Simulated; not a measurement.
Initial-state core-level shifts of the nobelium ion No+ when its valence configuration changes from [Rn] 5f14 7s1. Calculated with a radial shooting solver on a logarithmic mesh with Libxc functionals: Dirac Kohn-Sham, PBE, spin-unpolarised, spherical densities, point nucleus; open shells fill j = l - 1/2 first. Shifts are changes of the shell-averaged eigenvalues in eV (positive: less bound).

valence                2p       5p       5d       6s
5f13 7s1 7p1       -8.209   -8.404   -8.225   -6.821
5f13 7s2           -7.013   -7.209   -7.027   -5.608
5f13.5 7s1.5       -3.399   -3.505   -3.422   -2.759
5f14 7p1           -1.244   -1.243   -1.248   -1.285
5f14 6d1           +0.925   +0.934   +0.957   +1.044
5f12 7s1 7p2      -17.030  -17.344  -16.914  -13.724
5f13 6d1 7p1       -6.740   -6.945   -6.740   -5.276
5f13.5 7s1 7p0.5   -4.016   -4.121   -4.040   -3.391

Time and hardware: 9 timed runs behind this needed 0.25 to 0.28 s of wall time each (median 0.26 s), on one thread (processor not recorded).
